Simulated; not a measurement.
Ionisation ladder of boron, from B to B4+. Each ion is in the ground configuration listed by NIST, and IE = E(next ion) - E(this ion), with E = 0 for the bare nucleus. Method: scalar-relativistic Kohn-Sham, LDA (Slater exchange, VWN5 correlation), spin-polarised, spherical densities, finite nucleus; open shells are filled with parallel spins first; Fermi nuclear charge, rms radius 2.406 fm; computed with a radial shooting solver on a logarithmic mesh with Libxc functionals.

species  configuration  IE, Delta-SCF (eV)  -e(HOMO) (eV)   HOMO  <r> HOMO (bohr)  IE, NIST (eV)    kind  error (eV)
B         [He] 2s2 2p1               8.578          4.103  2p up             2.23          8.298    exp.      +0.280
B+            [He] 2s2              24.560         19.413     2s             1.79         25.155    exp.      -0.595
B2+           [He] 2s1              37.912         32.370  2s up             1.63         37.931    exp.      -0.019
B3+               [He]              256.50         229.21     1s            0.328         259.37  theory        -2.9
B4+                1s1              335.34         305.41  1s up            0.303         340.23  theory        -4.9

Reference values: NIST Atomic Spectra Database (exp. = measured, semi-emp. = semi-empirical, theory = theoretical value adopted there). The ionisation energy per charge of the ion left behind rises most, in proportion, at B3+ ([He]), from 12.637 to 64.126 eV. Against the entries that are not theoretical the mean signed error is +0.3 % and the largest +3.4 %. Open shells are spherical and high-spin; term and fine-structure splittings are not resolved.

Timing: 5 timed runs behind this needed 0.02 to 2.8 s of wall time each (median 0.04 s), on one thread (processor not recorded).
